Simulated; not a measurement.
Reactions of CH₇AlBFGe, SMILES `C[B]([GeH3])[AlH][F]`.

Gas-phase electronic energies from the program, PBE0-D4/def2-TZVP geometries. CCSD(T)/CBS adds triple-zeta CCSD(T) − MP2 to the extrapolated MP2 energy (def2 sets, frozen cores). This one scheme is used for every species. Functionals use def2-TZVPP. For Ge, Se outer-core shells are correlated without core-valence functions, which leaves a few kJ/mol of doubt a bond. Scalar relativity is left out up to krypton. One conformer a species, not always the lowest.

```tsv
reaction	r2SCAN-D4 (eV)	B2PLYP (eV)
`C[B]([GeH3])[AlH][F]` + `C=CN[SiH2]Cl` → `C=C[N]([GeH3])[SiH2]Cl` + `C[BH][AlH][F]`	0.01	-0.07
`C[B]([GeH3])[AlH][F]` + `[CH3][GeH2][F]` → `C[BH][AlH][F]` + `[F][GeH2][CH2][GeH3]`	0.21	0.13
`C[B]([GeH3])[AlH][F]` + `[CH2]1[AlH][SiH2]1` → `[GeH3][Al]1[CH2][SiH2]1` + `C[BH][AlH][F]`	-0.41	-0.44
`C[B]([GeH3])[AlH][F]` + `COC[SeH]` → `CO[CH2][AlH][F]` + `C[B]([GeH3])[SeH]`	-1.42	-1.42
`C[B]([GeH3])[AlH][F]` + disilane → `[SiH3][SiH2][GeH3]` + `C[BH][AlH][F]`	-0.22	-0.23
`C[B]([GeH3])[AlH][F]` + `CC(C)N` → `CC(C)[NH][AlH][F]` + `C[BH][GeH3]`	-1.27	-1.31
`C[B]([GeH3])[AlH][F]` + `B[SiH2]N[SiH3]` → `C[B]([AlH2])[GeH3]` + `B[SiH2]N[SiH2]F`	0.36	0.47
`C[B]([GeH3])[AlH][F]` + `N[SiH3]` → `[F][AlH][NH][SiH3]` + `C[BH][GeH3]`	-1.39	-1.44
`C[B]([GeH3])[AlH][F]` + `C[SeH]` → `C[Se][AlH][F]` + `C[BH][GeH3]`	-1.50	-1.50
`C[B]([GeH3])[AlH][F]` + `CBC` → `C[B](C)[GeH3]` + `C[BH][AlH][F]`	0.09	0.07
```

(1) Give the CCSD(T)/CBS values in the same order. (Estimate.)

Largest T1 diagnostic: 0.013, for `[GeH3][Al]1[CH2][SiH2]1`.

Answers

(1) The calculation gave: -0.10, 0.12, -0.39, -1.42, -0.21, -1.26, 0.43, -1.40, -1.49, 0.07 eV.

Wall times of runs on species here (6 to 15 atoms): PBE0-D4/def2-TZVPP single point (25 runs), 0.6 to 22 s each on 2 to 4 threads, plus one NVIDIA H100 GPU for 2 of the runs; PBE0-D4/def2-TZVP vibrational analysis (17 runs), 15 s to 4.2 min each on 2 to 4 threads. They ran on various AMD EPYC and Arm Neoverse processors (where recorded). Some hosts and some GPUs were shared, so the times are rough. The program was a development build.
